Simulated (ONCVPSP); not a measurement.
**How hard is this polonium ONCV potential?**

- Element: Po
- Generator: ONCVPSP 4.0.1
- Type: optimised norm-conserving Vanderbilt (ONCV)
- Functional: PBEsol
- Relativity: fully relativistic
- Frozen core: [Kr] 4d10 4f14
- Valence charge: 24
- Reference configuration: 5s2 5p6 5d10 6s2 6p4
- Partial waves: 5s+6s: rc 1.40 bohr, ncon 5, nbas 9, qcut 7.9 1/bohr, 3 projectors, debl 3.2 Ha; 5p+6p: rc 1.45 bohr, ncon 4, nbas 7, qcut 7.8 1/bohr, 2 projectors; 5d: rc 1.25 bohr, ncon 4, nbas 9, qcut 7.4 1/bohr, local
- Local potential: the d channel
- Core correction: Teter function, fcfact 4.25, rcfact 1.25

Open shells are filled in proportion to 2j + 1.

Task: For each optimised wave give the share of its norm inside rc, the residual kinetic energy above qcut (Ha) and the cutoffs (Ha) for errors of 10, 1, 0.1 and 0.01 mHa per electron.

Result:

```
         wave  norm inside rc  residual KE  10 mHa  1 mHa  0.1 mHa  0.01 mHa
           5s           0.977      6.3e-04    23.5   30.0    101.9     122.5
           6s           0.143      7.3e-04    22.8   30.4     77.7     138.2
s projector 3           0.069      9.4e-04    23.3   31.1     54.0     105.3
     5p j=3/2           0.933      7.0e-05    14.7   17.8     28.7      68.7
     6p j=3/2           0.048      8.8e-05    12.1   16.1     29.9      78.3
     5p j=1/2           0.967      5.1e-06    19.1   23.3     26.7      30.0
     6p j=1/2           0.082      6.1e-05    15.7   20.1     24.3      83.5
     5d j=5/2           0.609      6.0e-04    21.5   26.3     41.0      86.7
     5d j=3/2           0.645      1.3e-03    22.7   27.9     62.8     169.4
```

The occupied waves need 30 Ha and 102 Ha for 1 and 0.1 mHa. The potential misses its own reference levels by up to 2.1 eV, so it is not fit for use.

Time and hardware: the ONCVPSP run behind this took 6.1 s (wall time) on one thread (processor not recorded).
